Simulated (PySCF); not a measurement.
Sn(Me)(NH2)3 (CH9N3Sn), SMILES [CH3][Sn]([NH2])([NH2])[NH2].

Geometry: B3LYP-D3(BJ)/def2-SVP. The def2 effective core potentials stand for the cores of Sn; spin–orbit coupling is left out. Other conformers were not sampled.

Two levels are set side by side: PBE/def2-TZVP (PySCF) and r2SCAN/def2-TZVP (PySCF). Same geometry, gas phase. Differences are taken from unrounded values.

```tsv
quantity	PBE
orbital gap (eV)	4.28
highest occupied level (eV)	-5.33
lowest empty level (eV)	-1.05
dipole moment (D)	1.40
mean polarisability (bohr³)	79.6
```

Q: These are the PBE values. What does r2SCAN give? (An estimate is asked for; the answer gives what the named calculation found.)

A: 
| quantity | r2SCAN | PBE minus r2SCAN |
|---|---|---|
| orbital gap (eV) | 4.97 | -0.69 |
| highest occupied level (eV) | -5.62 | 0.29 |
| lowest empty level (eV) | -0.66 | -0.40 |
| dipole moment (D) | 1.47 | -0.06 |
| mean polarisability (bohr³) | 77.1 | 2.5 |

Rough cost on one machine, each run with all the roots and properties that it gave: r2SCAN against PBE about 4 times.
